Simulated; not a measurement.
All-electron atom: Gd2+ in [Kr] 4d10 4f7 5s2 5p4 5d1 6s2 (not the ground configuration). Calculated with a radial shooting solver on a logarithmic mesh with Libxc functionals: Dirac Kohn-Sham, PBE, spin-unpolarised, spherical densities, finite nucleus; open shells fill j = l - 1/2 first; Fermi nuclear charge, rms radius 5.1569 fm.

Unscreened Slater integrals over Kohn-Sham orbitals (hartree). Large and small components are both included. Empty in this configuration: 5d5/2.

| integral | value |
|---|---|
| F0(6s1/2,6s1/2) | 0.28751 |
| F0(6s1/2,5d3/2) | 0.33033 |
| G2(6s1/2,5d3/2) | 0.086607 |
| F0(6s1/2,4f7/2) | 0.37232 |
| G3(6s1/2,4f7/2) | 0.016375 |
| F0(6s1/2,4f5/2) | 0.37264 |
| G3(6s1/2,4f5/2) | 0.016130 |
| F0(6s1/2,5d5/2) | 0.32894 |
| G2(6s1/2,5d5/2) | 0.090091 |
| F0(5d3/2,5d3/2) | 0.43348 |
| F2(5d3/2,5d3/2) | 0.22763 |
| F0(5d3/2,4f7/2) | 0.54815 |
| F2(5d3/2,4f7/2) | 0.14844 |
| G3(5d3/2,4f7/2) | 0.058918 |
| G5(5d3/2,4f7/2) | 0.044973 |
| F0(5d3/2,4f5/2) | 0.54893 |
| F2(5d3/2,4f5/2) | 0.14699 |
| G1(5d3/2,4f5/2) | 0.070478 |
| G3(5d3/2,4f5/2) | 0.057651 |
| F0(5d3/2,5d5/2) | 0.42961 |
| F2(5d3/2,5d5/2) | 0.22556 |
| G2(5d3/2,5d5/2) | 0.22545 |
| G4(5d3/2,5d5/2) | 0.14976 |
| F0(4f7/2,4f7/2) | 1.1051 |
| F2(4f7/2,4f7/2) | 0.52201 |
| F4(4f7/2,4f7/2) | 0.32678 |
| F6(4f7/2,4f7/2) | 0.23487 |
| F0(4f7/2,4f5/2) | 1.1113 |
| F2(4f7/2,4f5/2) | 0.52510 |
| F4(4f7/2,4f5/2) | 0.32875 |
| G2(4f7/2,4f5/2) | 0.52395 |
| G4(4f7/2,4f5/2) | 0.32807 |
| G6(4f7/2,4f5/2) | 0.23582 |
| F0(4f7/2,5d5/2) | 0.53961 |
| F2(4f7/2,5d5/2) | 0.14359 |
| F4(4f7/2,5d5/2) | 0.071769 |
| G1(4f7/2,5d5/2) | 0.068452 |
| G3(4f7/2,5d5/2) | 0.056100 |
| G5(4f7/2,5d5/2) | 0.042922 |
| F0(4f5/2,4f5/2) | 1.1176 |
| F2(4f5/2,4f5/2) | 0.52829 |
| F4(4f5/2,4f5/2) | 0.33080 |
| F0(4f5/2,5d5/2) | 0.54036 |
| F2(4f5/2,5d5/2) | 0.14216 |
| F4(4f5/2,5d5/2) | 0.070718 |
| G1(4f5/2,5d5/2) | 0.066453 |
| G3(4f5/2,5d5/2) | 0.054814 |
| G5(4f5/2,5d5/2) | 0.042014 |
| F0(5d5/2,5d5/2) | 0.42587 |
| F2(5d5/2,5d5/2) | 0.22368 |
| F4(5d5/2,5d5/2) | 0.14857 |

The calculation behind this needed 0.23 s on one thread (processor not recorded).
